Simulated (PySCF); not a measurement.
Isomers of C7H8FN.

All values: CAM-B3LYP/def2-SVPD (PySCF) at GFN2-xTB geometries, gas phase, one conformer each. Core orbitals are frozen in the response; Δα² is half the sum of the squared differences of the principal polarisabilities.

(1) Rank by HOMO–LUMO gap, highest first.
A. `[NH2:1][CH2:2][c:3]1[cH:4][cH:5][cH:6][cH:7][c:8]1[F:9]` with H–N1–C2–C3 -60° and 61°, N1–C2–C3–C4 -3°
B. `[CH3:1][NH:2][c:3]1[cH:4][cH:5][c:6]([F:7])[cH:8][cH:9]1` with C1–N2–C3–C4 -16° (4-fluoro-N-methylaniline)
C. `[NH2:1][CH2:2][c:3]1[cH:4][cH:5][c:6]([F:7])[cH:8][cH:9]1` with H–N1–C2–C3 59° and -59°, N1–C2–C3–C4 88°
D. `[N:1]#[C:2]/[CH:3]=[C:4]1\[CH2:5][CH2:6][C@@H:7]([F:8])[CH2:9]1` with C3–C4–C5–C6 -164°, C4–C5–C6–C7 -31°, C5–C6–C7–F8 -83°, C6–C7–C9–C4 -24°

(2) Rank by dipole moment, highest first.
A. `[NH2:1][CH2:2][c:3]1[cH:4][cH:5][cH:6][cH:7][c:8]1[F:9]` with H–N1–C2–C3 -60° and 61°, N1–C2–C3–C4 -3°
B. `[CH3:1][NH:2][c:3]1[cH:4][cH:5][c:6]([F:7])[cH:8][cH:9]1` with C1–N2–C3–C4 -16° (4-fluoro-N-methylaniline)
C. `[NH2:1][CH2:2][c:3]1[cH:4][cH:5][cH:6][c:7]([F:8])[cH:9]1` with H–N1–C2–C3 -59° and 59°, N1–C2–C3–C4 -88°
D. `[NH2:1][CH2:2][c:3]1[cH:4][cH:5][c:6]([F:7])[cH:8][cH:9]1` with H–N1–C2–C3 59° and -59°, N1–C2–C3–C4 88°
E. `[N:1]#[C:2]/[CH:3]=[C:4]1\[CH2:5][CH2:6][C@@H:7]([F:8])[CH2:9]1` with C3–C4–C5–C6 -164°, C4–C5–C6–C7 -31°, C5–C6–C7–F8 -83°, C6–C7–C9–C4 -24°
F. `[CH:1]#[C:2][C:3]1=[C:4]([F:5])[N:6]([CH3:7])[CH2:8][CH2:9]1` with C3–C4–N6–C7 154°, C4–N6–C8–C9 -17°, N6–C8–C9–C3 15°, C2–C3–C9–C8 174°

(3) Rank by HOMO energy, highest first.
A. `[NH2:1][CH2:2][c:3]1[cH:4][cH:5][c:6]([F:7])[cH:8][cH:9]1` with H–N1–C2–C3 59° and -59°, N1–C2–C3–C4 88°
B. `[CH3:1][NH:2][c:3]1[cH:4][cH:5][c:6]([F:7])[cH:8][cH:9]1` with C1–N2–C3–C4 -16°
C. `[NH2:1][CH2:2][c:3]1[cH:4][cH:5][cH:6][cH:7][c:8]1[F:9]` with H–N1–C2–C3 -60° and 61°, N1–C2–C3–C4 -3°
D. `[CH:1]#[C:2][C:3]1=[C:4]([F:5])[N:6]([CH3:7])[CH2:8][CH2:9]1` with C3–C4–N6–C7 154°, C4–N6–C8–C9 -17°, N6–C8–C9–C3 15°, C2–C3–C9–C8 174°
E. `[N:1]#[C:2]/[CH:3]=[C:4]1\[CH2:5][CH2:6][C@@H:7]([F:8])[CH2:9]1` with C3–C4–C5–C6 -164°, C4–C5–C6–C7 -31°, C5–C6–C7–F8 -83°, C6–C7–C9–C4 -24°
F. `[NH2:1][CH2:2][c:3]1[cH:4][cH:5][cH:6][c:7]([F:8])[cH:9]1` with H–N1–C2–C3 -59° and 59°, N1–C2–C3–C4 -88°

## Answers

(1) A (9.03 eV), D (8.67 eV), C (8.52 eV), B (7.63 eV).

(2) E (4.64 D), B (3.52 D), F (3.01 D), A (2.29 D), C (1.50 D), D (0.49 D).

(3) D (-6.74 eV), B (-6.94 eV), A (-8.11 eV), F (-8.26 eV), C (-8.40 eV), E (-8.99 eV).

All values together:

```tsv
SMILES	μ (D)	HOMO (eV)	LUMO (eV)	α (Å³)	Δα (Å³)
N#C/C=C1\CC[C@@H](F)C1	4.64	-8.99	-0.32	12.58	6.91
NCc1ccc(F)cc1	0.49	-8.11	0.41	13.06	6.60
CNc1ccc(F)cc1	3.52	-6.94	0.70	13.42	8.38
NCc1cccc(F)c1	1.50	-8.26	0.45	13.08	6.50
NCc1ccccc1F	2.29	-8.40	0.63	12.97	7.04
C#CC1=C(F)N(C)CC1	3.01	-6.74	0.90	14.05	10.55
```

Conformers: `[N:1]#[C:2]/[CH:3]=[C:4]1\[CH2:5][CH2:6][C@@H:7]([F:8])[CH2:9]1` with C3–C4–C5–C6 -164°, C4–C5–C6–C7 -31°, C5–C6–C7–F8 -83°, C6–C7–C9–C4 -24°; `[NH2:1][CH2:2][c:3]1[cH:4][cH:5][c:6]([F:7])[cH:8][cH:9]1` with H–N1–C2–C3 59° and -59°, N1–C2–C3–C4 88°; `[CH3:1][NH:2][c:3]1[cH:4][cH:5][c:6]([F:7])[cH:8][cH:9]1` with C1–N2–C3–C4 -16°; `[NH2:1][CH2:2][c:3]1[cH:4][cH:5][cH:6][c:7]([F:8])[cH:9]1` with H–N1–C2–C3 -59° and 59°, N1–C2–C3–C4 -88°; `[NH2:1][CH2:2][c:3]1[cH:4][cH:5][cH:6][cH:7][c:8]1[F:9]` with H–N1–C2–C3 -60° and 61°, N1–C2–C3–C4 -3°; `[CH:1]#[C:2][C:3]1=[C:4]([F:5])[N:6]([CH3:7])[CH2:8][CH2:9]1` with C3–C4–N6–C7 154°, C4–N6–C8–C9 -17°, N6–C8–C9–C3 15°, C2–C3–C9–C8 174°.

Timing: 6 timed runs behind this (TDDFT CAM-B3LYP/def2-SVPD; inputs of 17 atoms) took 46 s to 2.3 min of wall time each (median 65 s), on one thread of Arm Neoverse V1 (where recorded). Some hosts were shared, so the times are rough.
